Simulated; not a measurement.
Results of a calculation; reference values are marked as such.
The seaborgium ion Sg2+, 104 electrons, occupied as [Rn] 5f14 6d3 7d1 (not the ground configuration).

Code: a radial shooting solver on a logarithmic mesh with Libxc functionals. Model: Dirac Kohn-Sham, BLYP, spin-unpolarised, spherical densities, finite nucleus; open shells are shared between the two j in proportion to 2j + 1; Fermi nuclear charge, rms radius 5.97 fm (estimated from 0.836 A^(1/3) + 0.57 fm).

Energy parts (hartree):
part                        energy
total                  -40745.6721
kinetic                 54959.3757
electron-nucleus      -109797.5930
Hartree                 14722.2944
exchange-correlation     -629.7493

Orbitals (lengths in bohr, moments of r in powers of bohr; r(max) is where P^2 peaks):
orbital  occ.  eigenvalue (hartree)    r(max)   <1/r>      <r>
1s1/2       2             -6069.162  0.006081   162.6  0.01088
2s1/2       2             -1201.568   0.03845   42.72  0.04470
2p1/2       2             -1167.410   0.02596   42.99  0.03522
2p3/2       4             -874.4276   0.03692   26.92  0.04757
3s1/2       2             -317.1739    0.1098   15.19   0.1176
3p1/2       2             -300.8190    0.1004   15.16   0.1092
3p3/2       4             -230.8842    0.1218   10.88   0.1313
3d3/2       4             -205.2243   0.09253   10.79   0.1122
3d5/2       6             -192.4747   0.09792   10.07   0.1184
4s1/2       2             -88.03211    0.2431   6.496   0.2528
4p1/2       2             -80.20492    0.2377   6.404   0.2488
4p3/2       4             -60.73277    0.2774   4.943   0.2898
4d3/2       4             -48.47040    0.2636   4.774   0.2820
4d5/2       6             -45.15158    0.2741   4.521   0.2934
4f5/2       6             -29.00561    0.2262   4.298   0.2738
4f7/2       8             -28.05328    0.2307   4.203   0.2791
5s1/2       2             -21.93590    0.4889   2.980   0.5066
5p1/2       2             -18.56287    0.4957   2.872   0.5179
5p3/2       4             -13.24922    0.5726   2.305   0.6017
5d3/2       4              -8.32564    0.5983   2.092   0.6469
5d5/2       6              -7.55364    0.6213   1.987   0.6740
5f5/2       6              -1.95437    0.6976   1.543   0.8513
5f7/2       8              -1.81803    0.7122   1.499   0.8749
6s1/2       2              -4.10706     1.001   1.268    1.083
6p1/2       2              -3.01213     1.067   1.149    1.179
6p3/2       4              -2.08111     1.274  0.9080    1.429
6d3/2     1.2              -0.90455     1.619  0.6526    1.950
6d5/2     1.8              -0.83730     1.711  0.6134    2.063
7d3/2     0.4              -0.30743     4.800  0.2443    5.188
7d5/2     0.6              -0.29691     4.986  0.2370    5.360

The highest occupied level is 7d5/2 at -8.079 eV. The electron density at the nucleus is 2.053e+07 e/bohr^3. Summed over all electrons, <r^2> = 83.59 bohr^2, which gives a Langevin (diamagnetic) susceptibility term of -66.2 x 10^-6 cm^3/mol. The density falls to 0.001 e/bohr^3 at r = 4.75 bohr.

Time and hardware: the calculation behind this took 0.22 s on one thread (processor not recorded).
